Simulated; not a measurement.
Program: an electronic-structure code.

Basis-set series for `F[Si]1([SiH3])CC1`. The species carries charge 0 and has multiplicity 1. The geometry is a stationary point of PBE0-D4/def2-TZVP.

```xyz
12

F    -0.072    1.400    1.821
Si   -0.022    0.424    0.549
Si   -0.863    1.413   -1.371
C    -0.125   -1.379    0.876
C     1.299   -0.850    0.526
H    -2.288    1.798   -1.196
H    -0.753    0.398   -2.453
H    -0.075    2.618   -1.741
H    -0.257   -1.714    1.901
H    -0.586   -2.049    0.157
H     1.727   -1.189   -0.412
H     2.016   -0.870    1.342
```

```json
{"functional": "PBE0-D4", "basis": "def2-TZVPP", "functions": "275", "energy (Eh)": "-758.93925", "HOMO (eV)": "-7.03", "LUMO (eV)": "-0.17"}
{"functional": "PBE0-D4", "basis": "def2-QZVPP", "functions": "521", "energy (Eh)": "-758.96893", "HOMO (eV)": "-7.04", "LUMO (eV)": "-0.24"}
{"functional": "ωB97M-V", "basis": "def2-TZVPP", "functions": "275", "energy (Eh)": "-759.25191", "HOMO (eV)": "-9.19", "LUMO (eV)": "1.59"}
{"functional": "ωB97M-V", "basis": "def2-QZVPP", "functions": "521", "energy (Eh)": "-759.27978", "HOMO (eV)": "-9.20", "LUMO (eV)": "1.35"}
```

**Question.** Give the rows for def2-SVP. (Estimate.)

**Answer.** The calculation gave: 
```csv
functional,basis,functions,energy (Eh),HOMO (eV),LUMO (eV)
PBE0-D4,def2-SVP,113,-758.51599,-7.01,0.08
ωB97M-V,def2-SVP,113,-758.82015,-9.16,1.98
```

Positive LUMOs are unbound and depend on the basis.

Wall-clock times of runs on this molecule (12 atoms): PBE0-D4/def2-SVP single point, 1.3 s; wB97M-V/def2-SVP single point, 5.5 s; PBE0-D4/def2-QZVPP single point, 12 s; wB97M-V/def2-TZVPP single point, 16 s; wB97M-V/def2-QZVPP single point, 27 s; PBE0-D4/def2-TZVP vibrational analysis, 3.7 min. They ran on 4 threads of Arm Neoverse V1. The hosts were shared with other jobs. The program was a development build.
